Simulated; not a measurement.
**Nudged elastic band run: ClF$_{3}$HTi**

Input:

```yaml
crystal:
  periodic: [false, false, false]
  atoms:
    - { symbol: Ti, position_ang: [0.044388, 0.0, -0.256712] }
    - { symbol: Cl, position_ang: [0.241497, 0.0, 1.923633] }
    - { symbol: F, position_ang: [1.594338, 0.0, -0.986032] }
    - { symbol: F, position_ang: [-0.809922, 1.393764, -0.768144] }
    - { symbol: F, position_ang: [-0.809922, -1.393764, -0.768144] }
    - { symbol: H, position_ang: [-0.25848, 0.0, 5.937198] }
magnetization:
  spin_polarized: true
  initial_magnetization: 1
basis:
  gaussian: { orbitals: def2-SVP }
hamiltonian:
  xc: hf
neb:
  order_check: false
  images: 5
  f_tol: 0.03
  max_iterations: 60
  final_atoms:
    - { symbol: Ti, position_ang: [-0.13872894, -3.381e-05, 0.01037581] }
    - { symbol: Cl, position_ang: [-0.66239025, 0.0001648, 2.68329382] }
    - { symbol: F, position_ang: [1.55893799, 0.00019583, 0.72950166] }
    - { symbol: F, position_ang: [-0.68872425, 1.6065786, -0.5371938] }
    - { symbol: F, position_ang: [-0.68909146, -1.60671791, -0.53656701] }
    - { symbol: H, position_ang: [0.62189591, -0.0001875, 2.73238852] }
  initial_path:
    images:
      - { positions_ang: [[0.044388, 0.0, -0.256712], [0.241497, 0.0, 1.923633], [1.594338, 0.0, -0.986032], [-0.809922, 1.393764, -0.768144], [-0.809922, -1.393764, -0.768144], [-0.25848, 0.0, 5.937198]] }
      - { positions_ang: [[0.03032799, 0.0, -0.1711407], [0.1594571, 0.0, 2.15575299], [1.63938897, 0.0, -0.85898698], [-0.82598144, 1.42694267, -0.71597704], [-0.82598144, -1.42694267, -0.71597704], [-0.1753122, 0.0, 5.38812777]] }
      - { positions_ang: [[0.01626799, 0.0, -0.08556941], [0.07741721, 0.0, 2.38787299], [1.68443993, 0.0, -0.73194195], [-0.84204087, 1.46012133, -0.66381008], [-0.84204087, -1.46012133, -0.66381008], [-0.09214439, 0.0, 4.83905754]] }
      - { positions_ang: [[0.00220798, 0.0, 1.89e-06], [-0.00462269, 0.0, 2.61999298], [1.7294909, 0.0, -0.60489693], [-0.85810031, 1.4933, -0.61164312], [-0.85810031, -1.4933, -0.61164312], [-0.00897659, 0.0, 4.28998731]] }
      - { positions_ang: [[-0.04477099, -1.127e-05, 0.00345986], [-0.22387854, 5.493e-05, 2.64109326], [1.67263993, 6.528e-05, -0.1600974], [-0.80164162, 1.53105953, -0.58682668], [-0.80176403, -1.53110597, -0.58661775], [0.20131425, -6.25e-05, 3.77078771]] }
      - { positions_ang: [[-0.09174996, -2.254e-05, 0.00691784], [-0.44313439, 0.00010987, 2.66219354], [1.61578896, 0.00013055, 0.28470213], [-0.74518294, 1.56881907, -0.56201024], [-0.74542775, -1.56891194, -0.56159238], [0.41160508, -0.000125, 3.25158812]] }
      - { positions_ang: [[-0.13872894, -3.381e-05, 0.01037581], [-0.66239025, 0.0001648, 2.68329382], [1.55893799, 0.00019583, 0.72950166], [-0.68872425, 1.6065786, -0.5371938], [-0.68909146, -1.60671791, -0.53656701], [0.62189591, -0.0001875, 2.73238852]] }
```

Launched with:

```bash
$ dft run input.yaml --threads 2 --pin off --max-ram 3072MiB --backend cpu --events-out ev --progress --plain --runs-dir out
```

Output, in part (warnings, iteration lines):

```
NEB end point (image 0): max|allowed force component| = 6.946e-3 eV/Å (the criterion of neb.relax_end_points is 1.000e-2)
NEB end point (image 6): max|allowed force component| = 3.642e-3 eV/Å (the criterion of neb.relax_end_points is 1.000e-2)
NEB iter   1: max|band force component| = 1.373e1 eV/Å  barrier→ = 1.0363 eV  barrier← = 3.2460 eV  Δτ_max = 0.2000 Å  (2331 SCF iters)
NEB iter   2: max|band force component| = 3.971e0 eV/Å  barrier→ = 0.2214 eV  barrier← = 2.4312 eV  Δτ_max = 0.2000 Å  (490 SCF iters)
NEB iter   3: max|band force component| = 1.306e0 eV/Å  barrier→ = 0.2071 eV  barrier← = 2.4169 eV  Δτ_max = 0.2000 Å  (367 SCF iters)
NEB iter   4: max|band force component| = 3.706e0 eV/Å  barrier→ = 0.1459 eV  barrier← = 2.3557 eV  Δτ_max = 0.0984 Å  (334 SCF iters)
NEB iter   5: max|band force component| = 3.168e-1 eV/Å  barrier→ = 0.1009 eV  barrier← = 2.3106 eV  CI = image 2  Δτ_max = 0.2000 Å  (390 SCF iters)
NEB iter   6: max|band force component| = 6.407e-1 eV/Å  barrier→ = 0.1572 eV  barrier← = 2.3669 eV  CI = image 2  Δτ_max = 0.1025 Å  (365 SCF iters)
NEB iter   7: max|band force component| = 7.201e-1 eV/Å  barrier→ = 0.1755 eV  barrier← = 2.3852 eV  CI = image 2  Δτ_max = 0.2000 Å  (335 SCF iters)
NEB iter   8: max|band force component| = 8.293e-1 eV/Å  barrier→ = 0.2051 eV  barrier← = 2.4148 eV  CI = image 2  Δτ_max = 0.2000 Å  (442 SCF iters)
NEB iter   9: max|band force component| = 8.975e-1 eV/Å  barrier→ = 0.2404 eV  barrier← = 2.4502 eV  CI = image 2  Δτ_max = 0.2000 Å  (449 SCF iters)
NEB iter  10: max|band force component| = 8.976e-1 eV/Å  barrier→ = 0.2766 eV  barrier← = 2.4864 eV  CI = image 2  Δτ_max = 0.2000 Å  (388 SCF iters)
NEB iter  11: max|band force component| = 1.226e0 eV/Å  barrier→ = 0.2888 eV  barrier← = 2.4986 eV  CI = image 2  Δτ_max = 0.1004 Å  (346 SCF iters)
NEB iter  12: max|band force component| = 4.298e0 eV/Å  barrier→ = 0.2999 eV  barrier← = 2.5096 eV  CI = image 3  Δτ_max = 0.2000 Å  (331 SCF iters)
NEB iter  13: max|band force component| = 3.588e0 eV/Å  barrier→ = 0.1375 eV  barrier← = 2.3472 eV  CI = image 2  Δτ_max = 0.2000 Å  (436 SCF iters)
NEB iter  14: max|band force component| = 3.548e0 eV/Å  barrier→ = 0.9099 eV  barrier← = 3.1197 eV  CI = image 3  Δτ_max = 0.1992 Å  (331 SCF iters)
NEB iter  15: max|band force component| = 3.485e0 eV/Å  barrier→ = 0.9770 eV  barrier← = 3.1867 eV  CI = image 3  Δτ_max = 0.2000 Å  (377 SCF iters)
NEB iter  16: max|band force component| = 2.411e0 eV/Å  barrier→ = 1.4079 eV  barrier← = 3.6177 eV  CI = image 3  Δτ_max = 0.2000 Å  (392 SCF iters)
NEB iter  17: max|band force component| = 2.947e0 eV/Å  barrier→ = 1.1570 eV  barrier← = 3.3668 eV  CI = image 3  Δτ_max = 0.0997 Å  (336 SCF iters)
NEB iter  18: max|band force component| = 2.270e0 eV/Å  barrier→ = 0.7657 eV  barrier← = 2.9754 eV  CI = image 3  Δτ_max = 0.0498 Å  (361 SCF iters)
NEB iter  19: max|band force component| = 2.323e0 eV/Å  barrier→ = 0.8081 eV  barrier← = 3.0179 eV  CI = image 3  Δτ_max = 0.0250 Å  (290 SCF iters)
NEB iter  20: max|band force component| = 2.275e0 eV/Å  barrier→ = 0.8226 eV  barrier← = 3.0323 eV  CI = image 3  Δτ_max = 0.0502 Å  (306 SCF iters)
NEB iter  21: max|band force component| = 2.305e0 eV/Å  barrier→ = 0.9048 eV  barrier← = 3.1145 eV  CI = image 3  Δτ_max = 0.0500 Å  (302 SCF iters)
NEB iter  22: max|band force component| = 2.538e0 eV/Å  barrier→ = 1.0192 eV  barrier← = 3.2290 eV  CI = image 3  Δτ_max = 0.0500 Å  (310 SCF iters)
NEB iter  23: max|band force component| = 2.920e0 eV/Å  barrier→ = 1.2273 eV  barrier← = 3.4371 eV  CI = image 3  Δτ_max = 0.1012 Å  (329 SCF iters)
NEB iter  24: max|band force component| = 5.237e0 eV/Å  barrier→ = 0.5945 eV  barrier← = 2.8043 eV  CI = image 3  Δτ_max = 0.0499 Å  (353 SCF iters)
NEB iter  25: max|band force component| = 5.320e0 eV/Å  barrier→ = 0.6106 eV  barrier← = 2.8204 eV  CI = image 3  Δτ_max = 0.0249 Å  (328 SCF iters)
NEB iter  26: max|band force component| = 5.475e0 eV/Å  barrier→ = 0.6050 eV  barrier← = 2.8148 eV  CI = image 3  Δτ_max = 0.0500 Å  (366 SCF iters)
NEB iter  27: max|band force component| = 5.357e0 eV/Å  barrier→ = 0.6608 eV  barrier← = 2.8706 eV  CI = image 3  Δτ_max = 0.0505 Å  (389 SCF iters)
NEB iter  28: max|band force component| = 5.520e0 eV/Å  barrier→ = 0.6385 eV  barrier← = 2.8483 eV  CI = image 3  Δτ_max = 0.0501 Å  (332 SCF iters)
NEB iter  29: max|band force component| = 5.255e0 eV/Å  barrier→ = 0.6697 eV  barrier← = 2.8795 eV  CI = image 3  Δτ_max = 0.1000 Å  (337 SCF iters)
NEB iter  30: max|band force component| = 4.435e0 eV/Å  barrier→ = 0.8489 eV  barrier← = 3.0586 eV  CI = image 3  Δτ_max = 0.1118 Å  (367 SCF iters)
NEB iter  31: max|band force component| = 2.177e0 eV/Å  barrier→ = 0.7466 eV  barrier← = 2.9564 eV  CI = image 3  Δτ_max = 0.1493 Å  (333 SCF iters)
NEB iter  32: max|band force component| = 2.421e0 eV/Å  barrier→ = 0.8619 eV  barrier← = 3.0717 eV  CI = image 3  Δτ_max = 0.0731 Å  (305 SCF iters)
NEB iter  33: max|band force component| = 2.451e0 eV/Å  barrier→ = 0.8625 eV  barrier← = 3.0723 eV  CI = image 3  Δτ_max = 0.0739 Å  (337 SCF iters)
NEB iter  34: max|band force component| = 2.646e0 eV/Å  barrier→ = 0.9481 eV  barrier← = 3.1578 eV  CI = image 3  Δτ_max = 0.1386 Å  (305 SCF iters)
NEB iter  35: max|band force component| = 2.690e0 eV/Å  barrier→ = 1.0574 eV  barrier← = 3.2672 eV  CI = image 3  Δτ_max = 0.0698 Å  (303 SCF iters)
NEB iter  36: max|band force component| = 3.190e0 eV/Å  barrier→ = 1.3038 eV  barrier← = 3.5136 eV  CI = image 3  Δτ_max = 0.0696 Å  (312 SCF iters)
NEB iter  37: max|band force component| = 3.239e0 eV/Å  barrier→ = 1.3555 eV  barrier← = 3.5653 eV  CI = image 3  Δτ_max = 0.1380 Å  (309 SCF iters)
NEB iter  38: max|band force component| = 4.950e0 eV/Å  barrier→ = 0.4070 eV  barrier← = 2.6168 eV  CI = image 3  Δτ_max = 0.0701 Å  (349 SCF iters)
NEB iter  39: max|band force component| = 4.878e0 eV/Å  barrier→ = 0.4215 eV  barrier← = 2.6313 eV  CI = image 3  Δτ_max = 0.1394 Å  (341 SCF iters)
NEB iter  40: max|band force component| = 4.853e0 eV/Å  barrier→ = 0.5089 eV  barrier← = 2.7187 eV  CI = image 3  Δτ_max = 0.1406 Å  (323 SCF iters)
NEB iter  41: max|band force component| = 4.676e0 eV/Å  barrier→ = 0.5264 eV  barrier← = 2.7362 eV  CI = image 3  Δτ_max = 0.1988 Å  (332 SCF iters)
NEB iter  42: max|band force component| = 4.265e0 eV/Å  barrier→ = 0.7096 eV  barrier← = 2.9194 eV  CI = image 3  Δτ_max = 0.2000 Å  (336 SCF iters)
NEB iter  43: max|band force component| = 3.683e0 eV/Å  barrier→ = 0.8227 eV  barrier← = 3.0325 eV  CI = image 3  Δτ_max = 0.2000 Å  (329 SCF iters)
NEB iter  44: max|band force component| = 6.047e0 eV/Å  barrier→ = 0.3318 eV  barrier← = 2.5416 eV  CI = image 3  Δτ_max = 0.1996 Å  (331 SCF iters)
NEB iter  45: max|band force component| = 5.746e0 eV/Å  barrier→ = 0.1216 eV  barrier← = 2.3314 eV  CI = image 3  Δτ_max = 0.2000 Å  (364 SCF iters)
NEB iter  46: max|band force component| = 5.156e0 eV/Å  barrier→ = -0.0003 eV  barrier← = 2.2095 eV  CI = image 2  Δτ_max = 0.1949 Å  (338 SCF iters)
NEB iter  47: max|band force component| = 4.618e0 eV/Å  barrier→ = 0.4307 eV  barrier← = 2.6405 eV  CI = image 3  Δτ_max = 0.2000 Å  (379 SCF iters)
NEB iter  48: max|band force component| = 5.995e0 eV/Å  barrier→ = 0.3822 eV  barrier← = 2.5920 eV  CI = image 3  Δτ_max = 0.1997 Å  (335 SCF iters)
NEB iter  49: max|band force component| = 5.345e0 eV/Å  barrier→ = 0.4276 eV  barrier← = 2.6374 eV  CI = image 3  Δτ_max = 0.2000 Å  (326 SCF iters)
NEB iter  50: max|band force component| = 5.520e0 eV/Å  barrier→ = 0.7684 eV  barrier← = 2.9782 eV  CI = image 3  Δτ_max = 0.2000 Å  (337 SCF iters)
NEB iter  51: max|band force component| = 4.039e0 eV/Å  barrier→ = 0.9737 eV  barrier← = 3.1835 eV  CI = image 3  Δτ_max = 0.2000 Å  (348 SCF iters)
NEB iter  52: max|band force component| = 3.893e0 eV/Å  barrier→ = 0.9311 eV  barrier← = 3.1409 eV  CI = image 3  Δτ_max = 0.1983 Å  (329 SCF iters)
NEB iter  53: max|band force component| = 3.294e0 eV/Å  barrier→ = 1.0780 eV  barrier← = 3.2878 eV  CI = image 3  Δτ_max = 0.1993 Å  (332 SCF iters)
NEB iter  54: max|band force component| = 2.492e0 eV/Å  barrier→ = 1.1781 eV  barrier← = 3.3879 eV  CI = image 3  Δτ_max = 0.1960 Å  (368 SCF iters)
NEB iter  55: max|band force component| = 1.292e0 eV/Å  barrier→ = 1.3788 eV  barrier← = 3.5886 eV  CI = image 3  Δτ_max = 0.1981 Å  (354 SCF iters)
NEB iter  56: max|band force component| = 1.905e0 eV/Å  barrier→ = 0.6357 eV  barrier← = 2.8455 eV  CI = image 3  Δτ_max = 0.1010 Å  (326 SCF iters)
NEB iter  57: max|band force component| = 1.778e0 eV/Å  barrier→ = 0.6625 eV  barrier← = 2.8723 eV  CI = image 3  Δτ_max = 0.0719 Å  (304 SCF iters)
NEB iter  58: max|band force component| = 2.327e0 eV/Å  barrier→ = 0.7107 eV  barrier← = 2.9205 eV  CI = image 3  Δτ_max = 0.0358 Å  (307 SCF iters)
NEB iter  59: max|band force component| = 2.327e0 eV/Å  barrier→ = 0.7169 eV  barrier← = 2.9267 eV  CI = image 3  Δτ_max = 0.0715 Å  (312 SCF iters)
NEB iter  60: max|band force component| = 2.325e0 eV/Å  barrier→ = 0.7624 eV  barrier← = 2.9721 eV  CI = image 3  Δτ_max = 0.1430 Å  (304 SCF iters)
Error: NEB band did not converge after 60 iterations: max|band force component| = 2.33e0 eV/Å (threshold 3.0e-2); raise `neb.max_iterations` in a new run, which can start from the last band evaluated (`neb.initial_path`, with `crystal.atoms` and `neb.final_atoms` set to its first and last images), …
```

The run ended unconverged. The band didn't meet its force threshold, so its energies are provisional: the largest band force was still 2.33 eV/Å, and over the last iterations the top moved between 0.71 and 0.76 eV.

Final band (atoms are numbered from 1 in the order of the input):

```csv
image,path coordinate (Å),energy (eV),Cl2–H6 (Å)
0,0.00,0.00,4.04
1,1.57,0.00,4.07
2,3.14,0.00,4.04
3,4.70,0.76,2.26
4,5.09,-0.32,1.72
5,5.48,-2.17,1.29
6,5.87,-2.21,1.29
```

Run time: 13 min on 2 threads of Arm Neoverse V1 (shared host), peak memory 0.4 GiB.
